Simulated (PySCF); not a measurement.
C₄H₅Cl. Atoms are numbered in the order given.

```xyz
10

C     -0.4405    -2.0780     0.0000
C      0.6018    -1.2364     0.0000
C      0.5413     0.2254     0.0000
C      1.6233     1.0189     0.0000
Cl    -1.0578     0.9556     0.0000
H     -1.4680    -1.7078     0.0000
H     -0.2865    -3.1592     0.0000
H      1.6223    -1.6345     0.0000
H      2.6199     0.5711     0.0000
H      1.5402     2.1060     0.0000
```
Charge 0, spin multiplicity 1.

The structure is a stationary point at B3LYP-D3(BJ)/def2-SVP. Other conformers were not sampled.

Level of theory: PySCF with PBE/def2-TZVP.

Atomic charges (e):

```tsv
atom	Löwdin	meta-Löwdin	Mulliken	IAO
C1	-0.19	-0.25	-0.24	-0.30
C2	-0.20	-0.12	-0.14	-0.15
C3	-0.46	0.03	0.17	0.01
C4	-0.20	-0.27	-0.30	-0.33
Cl5	0.38	-0.06	-0.11	-0.04
H6	0.12	0.13	0.13	0.16
H7	0.13	0.13	0.12	0.16
H8	0.16	0.13	0.11	0.16
H9	0.13	0.13	0.13	0.16
H10	0.13	0.14	0.14	0.17
```

Computed Mayer and Wiberg (Löwdin basis) orders of the bonds:
| bond | Mayer | Wiberg |
|---|---|---|
| C1–C2 | 1.87 | 2.10 |
| C2–C3 | 1.08 | 1.30 |
| C3–C4 | 1.77 | 2.03 |
| C3–Cl5 | 1.06 | 1.61 |
| C1–H6 | 0.94 | 0.88 |
| C1–H7 | 0.95 | 0.89 |
| C2–H8 | 0.94 | 0.81 |
| C4–H9 | 0.94 | 0.87 |
| C4–H10 | 0.94 | 0.89 |
